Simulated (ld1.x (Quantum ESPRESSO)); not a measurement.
# Ag (Z = 47): TM pseudisation with PBE, scalar-relativistic reference atom.

ld1.x (Quantum ESPRESSO) 7.5 was run on this input:

```
&input
   title='Ag', zed=47., rel=1, dft='PBE', iswitch=3,
   config='[Kr] 4d10 5s1 5p0',
   nld=3, rlderiv=2.90, eminld=-3.0, emaxld=5.0, deld=0.02
 /
 &inputp
   pseudotype=2, tm=.true., lloc=2,
   nlcc=.false.,
   file_pseudopw='Ag.UPF', file_wfcaegen='ae.wfc', file_wfcncgen='nc.wfc', file_beta='beta', file_chi='chi'
 /
3
5S  1  0   1.00   0.00  2.45  2.45  0.0
5P  2  1   0.00   0.00  2.65  2.65  0.0
4D  3  2  10.00   0.00  1.80  1.80  0.0
 &test
   configts(1)='4d10 5s1 5p0'
 /
```

Command:

```bash
ld1.x < Ag.in > Ag.out
```

Output (shortened: banner, matrices, multipoles, cross overlaps and the repeated all-electron block are left out):

```
Program LD1 v.7.5
     --------------------------- All-electron run ----------------------------

     Ag
     scalar relativistic calculation

     atomic number is 47.00
     dft =PBE   lsd =0 sic =0 latt =0  beta=0.20 tr2=1.0E-14
     Exchange-correlation= PBE
                           (   1   4   3   4   0   0   0)
     mesh =1237 r(mesh) =  99.46963 a.u. xmin = -7.00 dx = 0.01250
     1 Ry =  13.60569312 eV, c = 137.03599908

     n l     nl                  e(Ry)          e(Ha)          e(eV)
     1 0     1S 1( 2.00)     -1861.7536      -930.8768    -25330.4483
     2 0     2S 1( 2.00)      -274.1154      -137.0577     -3729.5296
     2 1     2P 1( 6.00)      -245.8688      -122.9344     -3345.2153
     3 0     3S 1( 2.00)       -50.2523       -25.1262      -683.7174
     3 1     3P 1( 6.00)       -40.9750       -20.4875      -557.4932
     4 0     4S 1( 2.00)        -6.9861        -3.4931       -95.0511
     4 1     4P 1( 6.00)        -4.3046        -2.1523       -58.5668
     3 2     3D 1(10.00)       -26.3476       -13.1738      -358.4778
     4 2     4D 1(10.00)        -0.5471        -0.2735        -7.4433
     5 0     5S 1( 1.00)        -0.3237        -0.1619        -4.4046
     5 1     5P 1( 0.00)        -0.0541        -0.0271        -0.7367

     final scf error:  5.8E-15 reached in  29 iterations

     Etot =  -10632.075544 Ry,   -5316.037772 Ha, -144656.757108 eV

     Ekin =   11045.682223 Ry,    5522.841111 Ha,  150284.162659 eV
     Encl =  -25700.050737 Ry,  -12850.025369 Ha, -349667.003579 eV
     Eh   =    4320.465290 Ry,    2160.232645 Ha,   58782.924888 eV
     Exc  =    -298.172319 Ry,    -149.086160 Ha,   -4056.841075 eV

     normalization and overlap integrals

     s(1S/1S) =  1.000000  <r> =   0.0311  <r2> =    0.0013  r(max) =   0.0202
     s(2S/2S) =  1.000000  <r> =   0.1349  <r2> =    0.0215  r(max) =   0.1136
     s(2P/2P) =  1.000000  <r> =   0.1177  <r2> =    0.0169  r(max) =   0.0907
     s(3S/3S) =  1.000000  <r> =   0.3685  <r2> =    0.1553  r(max) =   0.3328
     s(3P/3P) =  1.000000  <r> =   0.3676  <r2> =    0.1569  r(max) =   0.3246
     s(4S/4S) =  1.000000  <r> =   0.9120  <r2> =    0.9431  r(max) =   0.8186
     s(4P/4P) =  1.000000  <r> =   1.0010  <r2> =    1.1499  r(max) =   0.8714
     s(3D/3D) =  1.000000  <r> =   0.3458  <r2> =    0.1425  r(max) =   0.2725
     s(4D/4D) =  1.000000  <r> =   1.4179  <r2> =    2.5077  r(max) =   1.0381
     s(5S/5S) =  1.000000  <r> =   3.1661  <r2> =   11.7172  r(max) =   2.4902
     s(5P/5P) =  1.000000  <r> =   5.3534  <r2> =   35.0967  r(max) =   3.8569

     ------------------------ End of All-electron run ------------------------

     --------------------- Generating NC pseudopotential ---------------------

      Generating local pot.: lloc=2, matching radius rcloc =   1.8000

      Wfc   5S  rcut= 2.459  Using Troullier-Martins method

      Wfc   5P  rcut= 2.651  Using Troullier-Martins method

     ------------------- End of pseudopotential generation -------------------

     Computing logarithmic derivative in   2.91136
     Computing logarithmic derivative in   2.91136
     Computing the partial wave expansion
     R is outside the sphere for l=    0 j= 0.00
     R is outside the sphere for l=    1 j= 0.00
       no projector for channel:   2

     ---------------------- Testing the pseudopotential ----------------------

     Ag
     scalar relativistic calculation

     atomic number is 47.00   valence charge is 11.00
     dft =PBE   lsd =0 sic =0 latt =0  beta=0.20 tr2=1.0E-14
     mesh =1237 r(mesh) =  99.46963 xmin = -7.00 dx = 0.01250

     n l     nl             e AE (Ry)        e PS (Ry)    De AE-PS (Ry)
     3 2     4D   1(10.00)       -0.54707       -0.54707        0.00000
     1 0     5S   1( 1.00)       -0.32373       -0.32374        0.00000
     2 1     5P   1( 0.00)       -0.05415       -0.05415       -0.00000

     eps = 7.3E-15  iter = 34

     Etot =  -10632.075544 Ry,   -5316.037772 Ha, -144656.757108 eV
     Etotps =   -73.874257 Ry,     -36.937129 Ha,   -1005.110473 eV

     Ekin =      65.357354 Ry,      32.678677 Ha,     889.232106 eV
     Encl =    -199.628362 Ry,     -99.814181 Ha,   -2716.082233 eV
     Ehrt =      71.502761 Ry,      35.751381 Ha,     972.844624 eV
     Ecxc =     -11.522619 Ry,      -5.761310 Ha,    -156.773219 eV
     Epseu=       0.416609 Ry,       0.208304 Ha,       5.668249 eV

     ---------------------- End of pseudopotential test ----------------------
```

Note: ghost states, extra bound levels that the all-electron valence spectrum of the same l lacks: s at -108.0 eV, p at -30.3 eV. A true bound ghost makes a file unfit for plane-wave use.

Generation and configuration tests took about 2 s on one core of a shared server CPU.
